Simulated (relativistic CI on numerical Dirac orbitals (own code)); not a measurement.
Electric-dipole transitions in Rn+

These numbers are calculated, not measured: Dirac-Coulomb-Breit CI, orbitals from a KLI potential per configuration, a model potential for QED, valence Slater integrals scaled by 0.85, P86 correlation energy added to each configuration (own radial code, finite nucleus).

Configuration list (outside the closed core [Xe] 4f14 5d10): 6s2.6p5, 6s2.6p4.6d, 6s.6p6, 6s2.6p4.7s, 6s2.6p4.7p, 6s2.6p4.8s, 6s2.6p4.7d, 6s2.6p4.5f, 6s2.6p4.8p, 6s2.6p4.6f, 6s2.6p4.8d, 6s2.6p4.5g, 6s.6p5.6d, 6s2.6p4.7f, 6s2.6p4.8f, 6s2.6p3.6d2, 6s2.6p2.6d3, 6s2.6p2.6d2.7s, 6s2.6p2.6d2.7p, 6s2.6p2.6d2.8s, 6s2.6p2.6d2.7d. Double excitations out of closed p, d and f shells are left out; levels of such configurations are missing from the list, as are those of other unlisted configurations, and high levels can miss mixing partners. These lack a partner that the ground configuration has and come out too high: 6s2.6p4.5f, 6s2.6p4.8p, 6s2.6p4.6f, 6s2.6p4.8d, 6s2.6p4.5g.

| λ vac (nm) | Lower | Upper | A (s⁻¹) | log gf | S velocity/length |
| --- | --- | --- | --- | --- | --- |
| 66.994 | 6s2.6p5 2P°_3/2 [1] | 6s2.6p4.8d 2D_5/2 [139] | 9.96e+08 | -0.40 | 0.59 |
| 69.938 | 6s2.6p5 2P°_3/2 [1] | 6s2.6p4.6d 2D_3/2 [116] | 8.20e+09 | 0.38 | 0.75 |
| 70.126 | 6s2.6p5 2P°_3/2 [1] | 6s2.6p4.6d 2P_1/2 [115] | 3.66e+09 | -0.27 | 0.86 |
| 70.234 | 6s2.6p5 2P°_3/2 [1] | 6s2.6p4.6d 2D_5/2 [114] | 9.11e+09 | 0.61 | 0.75 |
| 73.482 | 6s2.6p5 2P°_3/2 [1] | 6s2.6p4.8d 2D_5/2 [76] | 2.00e+09 | -0.01 | 0.86 |
| 74.195 | 6s2.6p5 2P°_3/2 [1] | 6s2.6p4.6d 2P_3/2 [73] | 3.37e+09 | 0.05 | 0.88 |
| 75.500 | 6s2.6p5 2P°_3/2 [1] | 6s2.6p4.7d 2D_3/2 [68] | 1.02e+09 | -0.46 | 0.95 |
| 77.861 | 6s2.6p5 2P°_3/2 [1] | 6s2.6p4.6d 2D_5/2 [58] | 2.24e+09 | 0.09 | 0.75 |
| 84.393 | 6s2.6p5 2P°_3/2 [1] | 6s2.6p4.7s 2D_5/2 [28] | 5.73e+08 | -0.44 | 0.63 |
| 89.670 | 6s2.6p5 2P°_1/2 [2] | 6s2.6p4.6d 2D_3/2 [116] | 1.17e+09 | -0.25 | 1.01 |
| 89.979 | 6s2.6p5 2P°_1/2 [2] | 6s2.6p4.6d 2P_1/2 [115] | 3.74e+09 | -0.04 | 0.94 |
| 92.802 | 6s2.6p5 2P°_1/2 [2] | 6s2.6p4.6d 2D_3/2 [99] | 3.28e+09 | 0.23 | 0.95 |
| 94.729 | 6s2.6p5 2P°_3/2 [1] | 6s2.6p4.6d 2D_5/2 [21] | 2.03e+09 | 0.21 | 0.94 |
| 95.433 | 6s2.6p5 2P°_3/2 [1] | 6s2.6p4.6d 2D_3/2 [20] | 1.55e+09 | -0.07 | 0.91 |
| 98.276 | 6s2.6p5 2P°_3/2 [1] | 6s2.6p4.6d 2D_5/2 [16] | 2.19e+09 | 0.28 | 0.95 |
| 100.89 | 6s2.6p5 2P°_3/2 [1] | 6s2.6p4.6d 2D_3/2 [15] | 2.44e+09 | 0.17 | 0.86 |
| 112.48 | 6s2.6p5 2P°_3/2 [1] | 6s2.6p4.7s 2S_1/2 [5] | 1.65e+09 | -0.20 | 0.69 |
| 121.64 | 6s2.6p5 2P°_3/2 [1] | 6s2.6p4.7s 2P_3/2 [4] | 1.03e+09 | -0.04 | 0.51 |
| 409.66 | 6s2.6p4.7s 2S_1/2 [5] | 6s2.6p4.7p 2P°_3/2 [25] | 1.45e+08 | 0.16 | 0.77 |
| 414.88 | 6s2.6p4.7p 4D°_5/2 [14] | 6s2.6p4.7d 4F_7/2 [36] | 1.21e+08 | 0.40 | 0.92 |
| 426.66 | 6s2.6p4.7s 2P_3/2 [4] | 6s2.6p4.7p 2P°_3/2 [22] | 1.17e+08 | 0.11 | 0.88 |
| 427.23 | 6s2.6p4.7p 4D°_5/2 [14] | 6s2.6p4.7d 4D_5/2 [35] | 7.41e+07 | 0.08 | 0.89 |
| 434.13 | 6s2.6p4.8s 4P_5/2 [27] | 6s2.6p4.7p 2F°_7/2 [111] | 7.74e+07 | 0.24 | 0.83 |
| 441.05 | 6s2.6p4.7s 4P_5/2 [3] | 6s2.6p4.7p 4D°_7/2 [19] | 1.72e+08 | 0.60 | 0.87 |
| 444.61 | 6s2.6p4.7s 4P_5/2 [3] | 6s2.6p4.7p 2D°_5/2 [18] | 7.63e+07 | 0.13 | 0.83 |
| 446.73 | 6s2.6p4.7s 2D_5/2 [28] | 6s2.6p4.7p 2F°_7/2 [111] | 8.64e+07 | 0.32 | 0.85 |
| 446.96 | 6s2.6p4.7s 4P_3/2 [24] | 6s2.6p4.7p 4D°_5/2 [71] | 1.65e+08 | 0.47 | 0.89 |
| 456.19 | 6s2.6p4.7p 2D°_5/2 [18] | 6s2.6p4.7d 2F_7/2 [41] | 8.96e+07 | 0.35 | 0.93 |
| 479.73 | 6s2.6p4.7p 4D°_7/2 [19] | 6s2.6p4.7d 4F_9/2 [38] | 1.63e+08 | 0.75 | 0.94 |
| 486.56 | 6s2.6p4.7s 2S_1/2 [5] | 6s2.6p4.7p 2P°_1/2 [23] | 8.43e+07 | -0.22 | 0.79 |
| 498.46 | 6s2.6p4.7p 2P°_3/2 [25] | 6s2.6p4.6d 2D_5/2 [70] | 6.40e+07 | 0.16 | 1.03 |
| 500.55 | 6s2.6p4.7s 2P_3/2 [4] | 6s2.6p4.7p 2D°_5/2 [18] | 8.70e+07 | 0.29 | 0.87 |
| 501.12 | 6s2.6p4.7s 2P_3/2 [4] | 6s2.6p4.7p 2P°_1/2 [17] | 1.54e+08 | 0.06 | 0.83 |
| 516.26 | 6s2.6p4.7p 2D°_5/2 [18] | 6s2.6p4.7d 4D_7/2 [33] | 4.80e+07 | 0.19 | 0.95 |
| 518.97 | 6s2.6p4.7s 4P_5/2 [3] | 6s2.6p4.7p 4D°_5/2 [14] | 7.23e+07 | 0.24 | 0.84 |
| 532.73 | 6s2.6p4.7s 4P_5/2 [3] | 6s2.6p4.7p 4P°_3/2 [13] | 8.82e+07 | 0.18 | 0.83 |
| 596.82 | 6s2.6p4.7s 2P_3/2 [4] | 6s2.6p4.7p 4D°_5/2 [14] | 2.75e+07 | -0.06 | 0.93 |
| 624.46 | 6s2.6p4.7d 4D_7/2 [33] | 6s2.6p4.6f 4F°_9/2 [83] | 3.10e+07 | 0.26 | 0.73 |
| 659.13 | 6s2.6p4.7d 4F_7/2 [36] | 6s2.6p4.6f 2G°_9/2 [91] | 3.85e+07 | 0.40 | 0.69 |
| 679.90 | 6s2.6p4.7d 4F_9/2 [38] | 6s2.6p4.6f 4G°_11/2 [89] | 7.52e+07 | 0.80 | 0.68 |
| 681.68 | 6s2.6p4.6f 4F°_7/2 [79] | 6s2.6p4.5g 2G_9/2 [144] | 5.66e+07 | 0.60 | 0.58 |
| 769.80 | 6s2.6p4.6f 2F°_7/2 [96] | 6s2.6p4.5g 2G_9/2 [144] | 5.04e+07 | 0.65 | 0.60 |
| 912.59 | 6s2.6p4.8s 2S_1/2 [62] | 6s2.6p4.8p 2P°_3/2 [100] | 5.87e+07 | 0.47 | 0.58 |
| 928.87 | 6s2.6p4.8s 4P_5/2 [27] | 6s2.6p4.8p 4D°_7/2 [61] | 3.28e+07 | 0.53 | 0.56 |
| 988.52 | 6s2.6p4.7s 2D_5/2 [28] | 6s2.6p4.8p 4D°_7/2 [61] | 2.37e+07 | 0.44 | 0.64 |

Terms are leading LS components. Brackets give the number of a level in order of energy, since labels repeat. The list gives strong lines, with weight on those to low levels, among the lowest 145 of 2667 levels, so that lines to higher ones, which can be the strongest, are missing, and without lines across small gaps between configurations, and without 48 lines that miss the measured interval by over 3.5 %, start from a term whose rates miss tabulated ones by over 60 %, have gauges far apart or, lacking measured levels, span too small a gap for the errors found; lines with a level outside our table were not tested and can miss by more. Levels whose partners in the same complex of configurations lie outside the list can be far off, and so can their lines. Rates are taken at the computed energies, electric ones in the length gauge. A velocity-to-length ratio far from 1 marks an uncertain rate.

Correlation outside the listed configurations is missing or only estimated: errors of thousands of cm⁻¹ between configurations and terms are usual at this charge. Rates and lifetimes follow the computed energies and can be off by large factors. The fine structure of a lone outer electron comes out too small, for d and f at times inverted, and misplaced configurations move strength between like terms.

LS names give the leading component of a level, which can be under half, so a name can repeat, a term be missing and a line seem to break the LS rules.

The run behind this took 6.4 s of wall time on one thread of Arm Neoverse N1. The host was shared with other jobs, which can slow a run.
